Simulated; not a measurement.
All-electron atom: the thorium ion Th52+ in [Kr] 4d2.

All-electron calculation, Dirac Kohn-Sham, LB94 model potential, spin-unpolarised, spherical densities, finite nucleus; open shells fill j = l - 1/2 first; Fermi nuclear charge, rms radius 5.7848 fm. Program: a radial shooting solver on a logarithmic mesh with Libxc functionals.

Energy parts (hartree):
| part | energy |
|---|---|
| kinetic | 30121.4407 |
| electron-nucleus | -59046.6492 |
| Hartree | 4753.2370 |
(The LB94 potential has no energy functional, so no total or exchange-correlation energy is given.)

Orbitals (lengths in bohr, moments of r in powers of bohr; r(90%) holds 90 % of the orbital's charge):
orbital  occ.  eigenvalue (hartree)  r(90%)      <r>
1s1/2       2             -4144.139  0.0260  0.01409
2s1/2       2             -851.1938  0.0921  0.05833
2p1/2       2             -825.2728  0.0799  0.04731
2p3/2       4             -698.0685  0.0930  0.05725
3s1/2       2             -286.2285   0.221   0.1502
3p1/2       2             -274.4722   0.213   0.1410
3p3/2       4             -244.5615   0.236   0.1580
3d3/2       4             -225.8598   0.211   0.1362
3d5/2       6             -219.6494   0.217   0.1412
4s1/2       2             -133.8162   0.430   0.3033
4p1/2       2             -128.6177   0.428   0.2982
4p3/2       4             -118.7907   0.462   0.3238
4d3/2       2             -110.7103   0.452   0.3100
4d5/2       0             -108.6646   0.461   0.3170

The highest occupied level is 4d3/2 at -3012.6 eV. Summed over all electrons, <r^2> = 1.576 bohr^2, which gives a Langevin (diamagnetic) susceptibility term of -1.25 x 10^-6 cm^3/mol. The density falls to 0.001 e/bohr^3 at r = 0.85 bohr. For comparison, the ionisation energy in NIST's Atomic Spectra Database is 3013 eV (theoretical). In exact Kohn-Sham theory the highest level is minus the ionisation energy, but local and semilocal functionals leave it too shallow, through self-interaction and a potential that decays too fast; potentials with the right tail come closer.

Beside tabulated values, note that spin-unpolarised runs miss the spin-polarisation part of the exchange energy of open shells.

Timing: the calculation behind this took 0.1 s of wall time on one thread (processor not recorded).
